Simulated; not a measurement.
Reaction (formal exchange of groups at a B–C bond): `CCB(N)N` + `CNCOC` → `COB(N)N` + `CCCNC`

Calculated with an electronic-structure code (gas phase, PBE0-D4/def2-TZVP geometries, no zero-point term in ΔE). CBS: MP2 limit from def2 TZ/QZ plus the TZ coupled-cluster correction, frozen cores. Functionals use def2-TZVPP. HSE06 is defined as in plane-wave codes. One conformer a species, not always the lowest.

Question: Is it downhill or uphill in electronic energy at CCSD(T)/CBS, and by how much? (Estimate.)

Answer: The calculation gave: Downhill: ΔE = -121.0 kJ/mol.

Question: What do these levels give: PBE-D4, PBE0, HSE06, CCSD(T)/def2-TZVPP, HF/def2-QZVPP, MP2/def2-QZVPP? (Best estimate.)

Answer: Computed: PBE-D4 -108.3, PBE0 -114.7, HSE06 -114.6, CCSD(T)/def2-TZVPP -118.8, HF/def2-QZVPP -128.6, MP2/def2-QZVPP -123.6 kJ/mol.

Largest T1 diagnostic among the species: 0.010.

In def2-TZVPP, CCSD(T) changes the Hartree–Fock value by +9.0 kJ/mol (the triples alone add +2.3 kJ/mol) and MP2 changes it by +5.7 kJ/mol. From PBE to PBE0 (25 % exact exchange), in def2-TZVPP and without D4, ΔE moves by −6.8 kJ/mol. Leaving LDA and LC-ωPBE aside and taking each functional with its dispersion term where it has one, the values, not all of them listed here, spread over 15.3 kJ/mol, from BHLYP-D4 to revPBE-D4. LDA lies −6.2 kJ/mol from PBE without D4.

Wall-clock times of runs on species here (12 to 16 atoms): revPBE-D4/def2-TZVPP single point (4 runs), 1.5 to 2.1 s each; CCSD(T)/def2-TZVPP single point (4 runs), 2.3 to 5.9 min each. They ran on 4 threads of Arm Neoverse V2 or Intel Xeon Platinum 8581C (where recorded). Some hosts were shared, and the program was a development build.
